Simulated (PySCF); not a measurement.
One molecule, one basis, several functionals.

C3H6SeSi.
Cartesian coordinates in Å at the PBE0-D3(BJ)/def2-SVP level; atoms count from 1:
```xyz
11
C3H6SeSi angstrom
C      2.073    0.139    0.173
C      0.755   -0.005    0.307
C     -0.288   -0.177   -0.781
Si    -1.801    0.030    0.342
Se    -0.209    0.009    1.988
H      2.526    0.127   -0.823
H      2.735    0.273    1.031
H     -0.175    0.548   -1.603
H     -0.244   -1.190   -1.216
H     -2.551    1.314    0.204
H     -2.782   -1.095    0.364
```

PySCF, def2-SVPD basis, density fitting, gas phase, PBE0-D3(BJ)/def2-SVP geometry; singlet excitations by full TDDFT with frozen cores, triplets by Tamm–Dancoff TDDFT and ionisation energies by ΔSCF, from the lowest of the holes tried. One functional is left out:

| functional | exact exchange (%) | HOMO energy (eV) | LUMO energy (eV) | lowest singlet excitation (eV) | lowest triplet excitation (eV) | dipole moment (D) | mean polarisability (au) | vertical ionisation energy (eV) |
| --- | --- | --- | --- | --- | --- | --- | --- | --- |
| LDA | 0 | -5.42 | -1.64 | 3.89 | 3.68 | 1.632 | 94.2 | 8.25 |
| PBE | 0 | -5.29 | -1.43 | 3.95 | 3.67 | 1.560 | 93.2 | 8.06 |
| PBE0 | 25 | -6.30 | -0.59 | 4.30 | 3.74 | 1.695 | 90.3 | 8.18 |
| BHandHLYP | 50 | -7.16 | 0.25 | 4.48 | 3.77 | 1.787 | 88.5 | 8.12 |

Q: Predict the row of B3LYP (20 % exact exchange) by straight lines through the other rows, and check it.

A: 
```
                       property   line  computed  computed − line  PBE0 (25 %), for comparison
               HOMO energy (eV)  -6.09     -6.08            +0.01                        -6.30
               LUMO energy (eV)  -0.81     -0.80            +0.01                        -0.59
 lowest singlet excitation (eV)   4.17      4.19            +0.02                         4.30
 lowest triplet excitation (eV)   3.72      3.77            +0.05                         3.74
              dipole moment (D)  1.673     1.649           -0.024                        1.695
       mean polarisability (au)   91.4      91.2             -0.2                         90.3
vertical ionisation energy (eV)   8.15      8.17            +0.02                         8.18
```

Q: Which of these properties follows the share of exact exchange most closely, and which least?

A: Most closely the HOMO energy, least the vertical ionisation energy; the correlations over the tabulated rows are HOMO energy -0.998, LUMO energy 0.995, lowest singlet excitation 0.981, lowest triplet excitation 0.980, mean polarisability -0.976, dipole moment 0.952, vertical ionisation energy -0.160. The HOMO energy moves by -0.363 eV for every 10 %. Functionals with the same share still differ in their other parts: at 0 % LDA and PBE differ by 0.13 eV in it.

Wall-clock times with 11 atoms in the input: TDDFT PBE0/def2-SVPD, 40 s; TDDFT B3LYP/def2-SVPD, 40 s; TDDFT BHandHLYP/def2-SVPD, 42 s; TDDFT LDA/def2-SVPD, 59 s; TDDFT PBE/def2-SVPD, 73 s. They ran on one thread of Arm Neoverse V1 or Arm Neoverse V2. Each time covers all that its run computed. The hosts were shared, so the times are rough.
